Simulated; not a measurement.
Harmonic frequencies (cm⁻¹) at PBE0-D4/def2-TZVP from the program: 54, 135, 152, 220, 242, 274, 322, 387, 460, 626, 823, 827, 884, 913, 928, 939, 990, 1027, 1110, 1192, 1281, 1315, 1396, 1416, 1480, 1489, 1500, 1502, 2251, 3019, 3038, 3042, 3108, 3109, 3115, 3126.

Each molecule was computed in one conformer, which needn't be the lowest.

(1) Which molecule is it?
A. `F[SiH2]N([SiH3])[SiH3]`
B. `[SiH3]O[SiH2][SiH3]`
C. `CC[SiH](F)[SiH3]`
D. `CC(C)[SiH](F)F`

Results:

(1) D.

Wall-clock times of runs on species here: PBE0-D4/def2-TZVP vibrational analysis (4 runs), 2.3 to 4.4 min each. They ran on 2 to 4 threads of Arm Neoverse V2 or Intel Xeon Platinum 8175M (where recorded), plus one NVIDIA H100 GPU for one of the runs. Some shared hosts and GPUs; development build.
